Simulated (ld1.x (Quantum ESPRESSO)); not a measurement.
Scattering properties, TM potential for thallium (Tl)

thallium, norm-conserving Troullier–Martins (Kleinman–Bylander form), made with ld1.x (Quantum ESPRESSO) 7.5 (BP86, scalar-relativistic). Core [Kr] 4d10 4f14 5s2, reference 5p6 5d10 6s1.75 6p1.25. Waves: 6s (bound): rc 1.90 bohr; 5d (bound): rc 2.05 bohr; 5p (bound): rc 1.00 bohr. Local part: the p channel. Core correction: none.

Occupied shells without a wave of their own: 6p. They enter only through the test configuration that unscreens the potential.

The phase is arctan(r·u′/u) with u = r·R(r), unwrapped; energies in Ry, scanned from -8 to 5 Ry. A pole is an energy at which the radial function vanishes at the test radius. The pseudo phase is shifted by a multiple of π to meet the all-electron one at the reference energy, and phase errors are pseudo minus all-electron; the curves can meet again beyond the range given. Levels narrower than the energy grid can be missing from the lists of poles.

For each channel, where are the poles, and over which energies does the pseudopotential scatter like the atom?

```
channel  radius (bohr)  reference energy (Ry)  poles, all-electron  poles, pseudo  unbroken range about the reference energy with phases within 0.05 rad  phase error 1 Ry above the reference energy (rad)
      s           2.25                  -0.74                 2.31           2.67                                                             below -0.7                                             +0.032
      p           2.25                  -5.64          -5.57, 4.63    -5.57, 4.51                                                        the whole range                                             -0.000
      d           2.25                  -1.18                -0.70          -0.70                                                        the whole range                                             +0.000
```

Note: ghost state, extra bound levels that the all-electron valence spectrum of the same l lacks: s at -8.7 eV. A true bound ghost makes a file unfit for plane-wave use.

Phases in the d channel:

| E (Ry) | all-electron | pseudo |
| --- | --- | --- |
| -8.00 | 1.410 | 1.410 |
| -7.76 | 1.407 | 1.407 |
| -7.52 | 1.404 | 1.404 |
| -7.28 | 1.401 | 1.401 |
| -7.04 | 1.398 | 1.398 |
| -6.80 | 1.395 | 1.395 |
| -6.56 | 1.391 | 1.391 |
| -6.32 | 1.387 | 1.387 |
| -6.08 | 1.383 | 1.383 |
| -5.84 | 1.379 | 1.379 |
| -5.60 | 1.374 | 1.374 |
| -5.36 | 1.369 | 1.369 |
| -5.12 | 1.363 | 1.364 |
| -4.88 | 1.357 | 1.357 |
| -4.64 | 1.351 | 1.351 |
| -4.40 | 1.343 | 1.343 |
| -4.16 | 1.334 | 1.334 |
| -3.92 | 1.325 | 1.325 |
| -3.68 | 1.313 | 1.313 |
| -3.44 | 1.300 | 1.300 |
| -3.20 | 1.283 | 1.283 |
| -2.96 | 1.263 | 1.263 |
| -2.72 | 1.236 | 1.236 |
| -2.48 | 1.199 | 1.199 |
| -2.24 | 1.144 | 1.144 |
| -2.00 | 1.049 | 1.049 |
| -1.76 | 0.848 | 0.848 |
| -1.52 | 0.243 | 0.243 |
| -1.28 | -0.898 | -0.898 |
| -1.04 | -1.360 | -1.360 |
| -0.80 | -1.529 | -1.528 |
| -0.56 | -1.616 | -1.615 |
| -0.32 | -1.672 | -1.671 |
| -0.08 | -1.714 | -1.713 |
| 0.16 | -1.749 | -1.748 |
| 0.40 | -1.781 | -1.780 |
| 0.64 | -1.812 | -1.811 |
| 0.88 | -1.844 | -1.843 |
| 1.12 | -1.879 | -1.878 |
| 1.36 | -1.918 | -1.917 |
| 1.60 | -1.965 | -1.964 |
| 1.84 | -2.022 | -2.020 |
| 2.08 | -2.095 | -2.092 |
| 2.32 | -2.191 | -2.188 |
| 2.56 | -2.324 | -2.319 |
| 2.80 | -2.515 | -2.507 |
| 3.04 | -2.785 | -2.774 |
| 3.28 | -3.136 | -3.122 |
| 3.52 | -3.504 | -3.490 |
| 3.76 | -3.809 | -3.797 |
| 4.00 | -4.027 | -4.019 |
| 4.24 | -4.179 | -4.173 |
| 4.48 | -4.287 | -4.282 |
| 4.72 | -4.365 | -4.362 |
| 4.96 | -4.425 | -4.422 |

Run time: the calculation behind this took 4.9 s on one thread (processor not recorded).
